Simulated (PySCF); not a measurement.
PySCF input (M06-2X/def2-TZVPD):

```python
from pyscf import gto, scf, dft

mol = gto.M(
    atom='''
    Sn   -0.00000000   -0.00000000   -0.57849087
    Cl    0.00000000    0.00000000    1.70144373
    ''',
    basis='def2-tzvpd',
    ecp='def2-tzvp',
    charge=0,
    spin=1,
    symmetry='C2v',
    verbose=4,
)

mf = dft.UKS(mol, xc='m062x').density_fit(auxbasis='def2-universal-jkfit')
mf.grids.level = 4
mf.conv_tol = 1e-9
mf.max_cycle = 100
mf.max_memory = 1500
mf.kernel()
if not mf.converged:
    mf = mf.newton()
    mf.kernel(mf.make_rdm1())
mf.analyze()
```

Output:

```
ECP def2-tzvp not found for  Cl
PySCF version 2.14.0

[INPUT] verbose = 4
[INPUT] num. atoms = 2
[INPUT] num. electrons = 39
[INPUT] charge = 0
[INPUT] spin (= nelec alpha-beta = 2S) = 1
[INPUT] symmetry C2v subgroup None
[INPUT] Mole.unit = angstrom
[INPUT] Symbol           X                Y                Z      unit          X                Y                Z       unit  Magmom
[INPUT]  1 Sn     0.000000000000   0.000000000000  -0.578490870000 AA    0.000000000000   0.000000000000  -1.093189309861 Bohr   0.0
[INPUT]  2 Cl     0.000000000000   0.000000000000   1.701443730000 AA    0.000000000000   0.000000000000   3.215262666058 Bohr   0.0

nuclear repulsion = 86.8061201773419
point group symmetry = Coov, use subgroup C2v
symmetry origin: [ 0.0000000e+00  0.0000000e+00 -2.5384381e-09]
symmetry axis x: [1. 0. 0.]
symmetry axis y: [0. 1. 0.]
symmetry axis z: [0. 0. 1.]
num. orbitals of irrep A1 = 44
num. orbitals of irrep A2 = 10
num. orbitals of irrep B1 = 24
num. orbitals of irrep B2 = 24
number of shells = 34
number of NR pGTOs = 169
number of NR cGTOs = 102
basis = def2-tzvpd
ecp = def2-tzvp

******** <class 'pyscf.df.df_jk.DFSymAdaptedUKS'> ********
method = DFSymAdaptedUKS
initial guess = minao
damping factor = 0
level_shift factor = 0
DIIS = <class 'pyscf.scf.diis.CDIIS'>
diis_start_cycle = 1
diis_space = 8
diis_damp = 0
SCF conv_tol = 1e-09
SCF conv_tol_grad = None
SCF max_cycles = 100
direct_scf = False
number electrons alpha = 20  beta = 19
XC library pyscf.dft.libxc version 7.1.2
    S. Lehtola, C. Steigemann, M. J. T. Oliveira, and M. A. L. Marques,  SoftwareX 7, 1–5 (2018)
XC functionals = m062x
    Y. Zhao and D. G. Truhlar,  Theor. Chem. Acc. 120, 215 (2008)
    Y. Zhao and D. G. Truhlar,  Theor. Chem. Acc. 120, 215 (2008)
radial grids:
    Treutler-Ahlrichs [JCP 102, 346 (1995); DOI:10.1063/1.469408] (M4) radial grids

becke partition: Becke, JCP 88, 2547 (1988); DOI:10.1063/1.454033
pruning grids: <function nwchem_prune>
grids dens level: 4
symmetrized grids: C2v
atomic radii adjust function: <function treutler_atomic_radii_adjust>
small_rho_cutoff = 0
Freeze 0 electrons in irreps []
    39 free electrons in irreps A1 A2 B1 B2
[...]
beta  HOMO (A1) = -0.34309602096873  LUMO (B2) = -0.0730633881137104
  HOMO = -0.211989283041  LUMO = -0.0777446487293  gap/eV = 3.65298
Extra cycle  E= -674.466674640497  delta_E= -3.32e-11  |g|= 3.06e-06  |ddm|= 1.35e-05
converged SCF energy = -674.466674640497  <S^2> = 0.75815734  2S+1 = 2.0081408
**** SCF Summaries ****
Total Energy =                        -674.466674640497331
Nuclear Repulsion Energy =              86.806120177341938
One-electron Energy =                -1185.247700971756331
Two-electron Energy =                  423.974906153917118
Two-electron Coulomb Energy =          470.265214165446537
DFT Exchange-Correlation Energy =      -46.290308011529433
HOMO-LUMO gap [eV] =                     3.652982565378320
Wave-function symmetry = B1
alpha occupancy for each irrep:     A1   A2   B1   B2
                                    10    1    5    4
beta  occupancy for each irrep:     A1   A2   B1   B2
                                    10    1    4    4
**** MO energy ****
alpha MO #1 (A1 #1), energy= -102.618495175804 occ= 1
alpha MO #2 (A1 #2), energy= -9.78280570211076 occ= 1
alpha MO #3 (A1 #3), energy= -7.50240865158169 occ= 1
alpha MO #4 (B1 #1), energy= -7.50107384227971 occ= 1
alpha MO #5 (B2 #1), energy= -7.50097639382057 occ= 1
alpha MO #6 (A1 #4), energy= -5.34312680645834 occ= 1
alpha MO #7 (B2 #2), energy= -3.66124922756059 occ= 1
alpha MO #8 (A1 #5), energy= -3.65353421509646 occ= 1
alpha MO #9 (B1 #2), energy= -3.65233050741901 occ= 1
alpha MO #10 (A1 #6), energy= -1.17354549002443 occ= 1
alpha MO #11 (B2 #3), energy= -1.16877566658841 occ= 1
alpha MO #12 (A2 #1), energy= -1.16709920212992 occ= 1
alpha MO #13 (A1 #7), energy= -1.16490235078036 occ= 1
alpha MO #14 (B1 #3), energy= -1.16047137702148 occ= 1
alpha MO #15 (A1 #8), energy= -0.895065723340196 occ= 1
alpha MO #16 (A1 #9), energy= -0.526372309294516 occ= 1
alpha MO #17 (B1 #4), energy= -0.393699252687684 occ= 1
alpha MO #18 (B2 #4), energy= -0.388370650278876 occ= 1
alpha MO #19 (A1 #10), energy= -0.363855000489082 occ= 1
alpha MO #20 (B1 #5), energy= -0.21198928304136 occ= 1
alpha MO #21 (B2 #5), energy= -0.0777446487293325 occ= 0
alpha MO #22 (A1 #11), energy= 0.00397072555671718 occ= 0
alpha MO #23 (A1 #12), energy= 0.0189134525958284 occ= 0
alpha MO #24 (A1 #13), energy= 0.0568715116931871 occ= 0
alpha MO #25 (B2 #6), energy= 0.0586562571551434 occ= 0
alpha MO #26 (B1 #6), energy= 0.0620189822313622 occ= 0
alpha MO #27 (A1 #14), energy= 0.0771780914282436 occ= 0
alpha MO #28 (A2 #2), energy= 0.0792762735616832 occ= 0
alpha MO #29 (B2 #7), energy= 0.0918598470990952 occ= 0
alpha MO #30 (B1 #7), energy= 0.104670599503326 occ= 0
alpha MO #31 (A1 #15), energy= 0.113407734798254 occ= 0
alpha MO #32 (A1 #16), energy= 0.156140496242419 occ= 0
alpha MO #33 (B2 #8), energy= 0.168332209134901 occ= 0
alpha MO #34 (B1 #8), energy= 0.178691142303809 occ= 0
alpha MO #35 (A1 #17), energy= 0.222970832574723 occ= 0
alpha MO #36 (A1 #18), energy= 0.228788321848822 occ= 0
alpha MO #37 (A2 #3), energy= 0.228904329049518 occ= 0
alpha MO #38 (B2 #9), energy= 0.252865988571743 occ= 0
alpha MO #39 (B1 #9), energy= 0.254964033784344 occ= 0
alpha MO #40 (A1 #19), energy= 0.280653765100894 occ= 0
alpha MO #41 (A2 #4), energy= 0.283526919571123 occ= 0
alpha MO #42 (A1 #20), energy= 0.291889578684146 occ= 0
alpha MO #43 (B2 #10), energy= 0.364015711928075 occ= 0
alpha MO #44 (B1 #10), energy= 0.366307502817473 occ= 0
alpha MO #45 (A1 #21), energy= 0.380790325645879 occ= 0
alpha MO #46 (A1 #22), energy= 0.414764628932661 occ= 0
alpha MO #47 (B2 #11), energy= 0.537075818981606 occ= 0
alpha MO #48 (B1 #11), energy= 0.540959279641458 occ= 0
alpha MO #49 (A1 #23), energy= 0.583646465327893 occ= 0
alpha MO #50 (B2 #12), energy= 0.642770208468642 occ= 0
alpha MO #51 (B1 #12), energy= 0.647783212640935 occ= 0
alpha MO #52 (A1 #24), energy= 0.664399220931549 occ= 0
alpha MO #53 (A2 #5), energy= 0.664421138203152 occ= 0
alpha MO #54 (B2 #13), energy= 0.729720755905245 occ= 0
alpha MO #55 (B1 #13), energy= 0.739385316096824 occ= 0
alpha MO #56 (B2 #14), energy= 0.758146801272606 occ= 0
alpha MO #57 (B1 #14), energy= 0.759511566246474 occ= 0
alpha MO #58 (A1 #25), energy= 0.770366337469861 occ= 0
alpha MO #59 (A2 #6), energy= 0.771240638048933 occ= 0
alpha MO #60 (A1 #26), energy= 0.775013046045179 occ= 0
alpha MO #61 (A1 #27), energy= 0.864111765036315 occ= 0
alpha MO #62 (B1 #15), energy= 0.963445798930943 occ= 0
alpha MO #63 (B2 #15), energy= 0.964311132195887 occ= 0
alpha MO #64 (A1 #28), energy= 1.01276001164673 occ= 0
alpha MO #65 (A1 #29), energy= 1.14853441269868 occ= 0
alpha MO #66 (A1 #30), energy= 1.2087984508943 occ= 0
alpha MO #67 (A2 #7), energy= 1.21356304142748 occ= 0
alpha MO #68 (B1 #16), energy= 1.2428389659933 occ= 0
alpha MO #69 (B2 #16), energy= 1.24680131323223 occ= 0
alpha MO #70 (A1 #31), energy= 1.43731533188524 occ= 0
alpha MO #71 (A1 #32), energy= 1.97366605154884 occ= 0
alpha MO #72 (A2 #8), energy= 1.97379562575221 occ= 0
alpha MO #73 (B2 #17), energy= 2.02683524808592 occ= 0
alpha MO #74 (B1 #17), energy= 2.03024338361689 occ= 0
alpha MO #75 (A1 #33), energy= 2.04775015394866 occ= 0
alpha MO #76 (A1 #34), energy= 2.11553849238509 occ= 0
alpha MO #77 (A2 #9), energy= 2.11601643232926 occ= 0
alpha MO #78 (B2 #18), energy= 2.13314523590843 occ= 0
alpha MO #79 (B1 #18), energy= 2.13315668179532 occ= 0
alpha MO #80 (B2 #19), energy= 2.23326784809983 occ= 0
alpha MO #81 (B1 #19), energy= 2.24283116713297 occ= 0
alpha MO #82 (B1 #20), energy= 2.28365847778824 occ= 0
alpha MO #83 (B2 #20), energy= 2.28677655990138 occ= 0
alpha MO #84 (B2 #21), energy= 2.32567657631835 occ= 0
alpha MO #85 (B1 #21), energy= 2.32943851436565 occ= 0
alpha MO #86 (A1 #35), energy= 2.34239819755456 occ= 0
alpha MO #87 (A2 #10), energy= 2.34516068825359 occ= 0
alpha MO #88 (A1 #36), energy= 2.40817463313887 occ= 0
alpha MO #89 (B2 #22), energy= 2.48949554986635 occ= 0
alpha MO #90 (B1 #22), energy= 2.50359110686372 occ= 0
alpha MO #91 (A1 #37), energy= 2.50877792199642 occ= 0
alpha MO #92 (A1 #38), energy= 2.69658864232974 occ= 0
alpha MO #93 (A1 #39), energy= 3.37378782729444 occ= 0
alpha MO #94 (B2 #23), energy= 10.8583268911992 occ= 0
alpha MO #95 (B1 #23), energy= 10.859569004464 occ= 0
alpha MO #96 (A1 #40), energy= 11.1037069112489 occ= 0
alpha MO #97 (A1 #41), energy= 25.3456252907977 occ= 0
alpha MO #98 (A1 #42), energy= 36.1290298732181 occ= 0
alpha MO #99 (B2 #24), energy= 36.7165051697302 occ= 0
alpha MO #100 (B1 #24), energy= 36.7186972240385 occ= 0
alpha MO #101 (A1 #43), energy= 36.8901424286435 occ= 0
alpha MO #102 (A1 #44), energy= 113.046197186497 occ= 0
[...]
```

This state (charge 0, doublet) is run at the relaxed geometry of the species with charge 1 and multiplicity 1.
